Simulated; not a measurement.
All-electron atom: Mn IV in [Ne] 3s2 3p5.5 3d4 4p0.5 (fractional occupations, a model configuration).

Calculated with a radial shooting solver on a logarithmic mesh with Libxc functionals: Dirac Kohn-Sham, LDA (Slater exchange, Perdew-Wang correlation), spin-unpolarised, spherical densities, point nucleus; open shells fill j = l - 1/2 first.

Energy parts (eV):
| part | energy |
|---|---|
| total | -31369.909 |
| kinetic | 31760.653 |
| electron-nucleus | -74112.095 |
| Hartree | 12300.821 |
| exchange-correlation | -1319.288 |

Orbitals (lengths in bohr, moments of r in powers of bohr):
orbital  occ.  eigenvalue (eV)     <r^2>  small-component weight
1s1/2       2        -6457.445  0.005005                8.04e-03
2s1/2       2        -785.3899   0.09257                1.46e-03
2p1/2       2        -680.0199   0.07413                1.44e-03
2p3/2       4        -669.6079   0.07579                1.42e-03
3s1/2       2        -126.3444    0.8133                3.26e-04
3p1/2       2         -95.9477    0.8997                2.91e-04
3p3/2     3.5         -94.6034    0.9165                2.87e-04
3d3/2       4         -45.9840     1.265                2.02e-04
3d5/2       0         -45.8332     1.272                2.01e-04
4p1/2     0.5         -25.3397     7.539                5.18e-05
4p3/2       0         -25.1655     7.635                5.13e-05

The highest occupied level is 4p1/2 at -25.340 eV. The configuration is held as typed, so some empty levels lie below it. The density falls to 0.001 e/bohr^3 at r = 3.35 bohr.

Timing: the run behind this took 0.09 s (wall time) on one thread (processor not recorded).
